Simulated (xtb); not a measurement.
C2H6In (SMILES [CH3][In][CH3]), doublet, at a GFN2-xTB geometry (such geometries of metal compounds can be far from the true shape) (the spin is typed, not shown lowest); GFN2-xTB run with xtb.

This input is right and runs as meant.

Input for xtb:
```
$ xtb mol.xyz --gfn 2 --chrg 0 --uhf 1 --json

# file mol.xyz
9

In     0.22209102     0.00252529     0.26012453
C      0.99515327     0.27581596    -1.99153319
H      1.69127446    -0.51623116    -2.25950421
H      1.47249947     1.24515471    -2.11914099
H      0.10558994     0.21511946    -2.61559874
C     -2.11912037    -0.28868504     0.67609886
H     -2.43430131    -1.17463738     0.12790984
H     -2.62698284     0.58874743     0.27981532
H     -2.34673709    -0.40467801     1.73302269
```

It converges to -8.48199 Eh.

Edit:
```diff
 9
-
```

Problem. Predict the outcome of the edited job.

Solution. The XYZ file lacks its comment line. The program stops before any SCF cycle: `-1- Error: Atom number missmatch in xyz file`.

Edit:
```diff
-$ xtb mol.xyz --gfn 2 --chrg 0 --uhf 1 --json
+$ xtb mol.xyz --gfn 2 --chrg 0 --uhf 1 --alpb ch2lc2 --json
```

Problem. What happens when this is run?

Solution. The solvent name is misspelt. The program stops before any SCF cycle: `-1- solv_model_loadInternalParam: solvent: 'ch2lc2' is not parametrized`.

Edit:
```diff
 # file mol.xyz
-9
+10
 ...
 H    -2.62698284     0.58874743     0.27981532
+H    -2.62698284    0.58874743    0.27981532
```

Problem. What happens when this is run?

Solution. The line of atom 8 was pasted twice. The program stops before any SCF cycle: `-1- Found *very* short distance of  0.000E+00 for H8-H9`.

Edit:
```diff
-$ xtb mol.xyz --gfn 2 --chrg 0 --uhf 1 --json
+$ xtb mol.xyz --gfn 2 --chrg 0 --uhf 2 --json
```

Problem. Predict the outcome of the edited job.

Solution. --uhf was given the multiplicity, not the number of unpaired electrons. The program accepts it and gives the same energy as the correct input, -8.48199 Eh, so here the slip does no harm.
